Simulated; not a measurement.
Basis sets compared for trans-[CoCl2(en)2]+ (C4H16Cl2CoN4⁺). Total charge 1; singlet. Geometry r2SCAN-D4/def2-SVP. The program on 2 threads of AMD EPYC 7R13 on a shared host and a share (18 GiB) of an NVIDIA H100 80GB HBM3; times are rough, and most runs start from earlier orbitals.

Cartesian coordinates in Å:
```
Co 0.000 0.000 0.000
Cl -1.984 -0.619 -0.840
Cl 1.985 0.619 0.840
N -0.170 1.745 -0.880
C 0.724 1.764 -2.064
C 0.623 0.400 -2.711
N 0.882 -0.600 -1.646
H -1.151 1.842 -1.169
H 0.067 2.521 -0.255
H 0.452 2.570 -2.766
H 1.745 1.947 -1.698
H -0.397 0.221 -3.084
H 1.329 0.293 -3.550
H 1.888 -0.658 -1.445
H 0.555 -1.522 -1.950
N 0.173 -1.744 0.881
C -0.097 -1.569 2.330
C -1.250 -0.596 2.446
N -0.885 0.599 1.645
H -0.527 -2.366 0.458
H 1.101 -2.157 0.750
H -0.323 -2.529 2.821
H 0.814 -1.148 2.782
H -2.163 -1.019 2.000
H -1.459 -0.334 3.495
H -0.210 1.181 2.155
H -1.723 1.157 1.455
```

Single mean-field runs in def2-TZVP are fitted with def2-universal-jkfit. The restricted singlet is unstable towards broken spin symmetry in Hartree–Fock (as tested in another run); at PBE-D4/def2-SVP, PBE-D4/def2-TZVP, PBE0-D4/def2-SVP, PBE0-D4/def2-TZVP this wasn't settled.

| level | functions | energy (Eh) | HOMO (eV) | LUMO (eV) | wall time |
| --- | --- | --- | --- | --- | --- |
| PBE-D4/def2-SVP | 259 | -2682.4323 | -8.71 | -6.71 | 2.4 s |
| PBE0-D4/def2-SVP | 259 | -2682.5348 | -10.98 | -5.76 | 3.2 s |

(1) Estimate the rows for PBE-D4/def2-TZVP (with forces), PBE0-D4/def2-TZVP.

Results:

(1) 
| level | functions | energy (Eh) | HOMO (eV) | LUMO (eV) | wall time |
| --- | --- | --- | --- | --- | --- |
| PBE-D4/def2-TZVP (with forces) | 463 | -2683.3602 | -8.98 | -6.94 | 3.1 s |
| PBE0-D4/def2-TZVP | 463 | -2683.4434 | -11.14 | -5.90 | 2.3 s |
